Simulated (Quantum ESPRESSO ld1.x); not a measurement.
All-electron atom: U XXXIV in [Kr] 4d10 4f13. Calculated with ld1.x of Quantum ESPRESSO 7.5: Dirac Kohn-Sham, relativistic LDA (MacDonald-Vosko exchange, VWN5 correlation), spin-unpolarised, spherical densities, point nucleus; open shells fill j = l - 1/2 first.

Spin-orbit splittings of the eigenvalues, e(l+1/2) - e(l-1/2), with zeta = 2 splitting/(2l+1) and mean radii in bohr:

shell  occ.  splitting (eV)  zeta (eV)  <r> j=l-1/2  <r> j=l+1/2
2p        6            3774       2516      0.04597      0.05613
3p        6           874.5      583.0       0.1384       0.1566
3d       10           179.0      71.62       0.1349       0.1402
4p        6           236.9      157.9       0.3143       0.3482
4d       10           44.99      17.99       0.3418       0.3515
4f       13           12.37      3.534       0.3324       0.3369
5p        0           79.81      53.21       0.6092       0.6563
5d        0           15.47      6.187       0.6765       0.6890
5f        0           4.241      1.212       0.7152       0.7201

The run behind this took 0.81 s of wall time on one thread (processor not recorded).
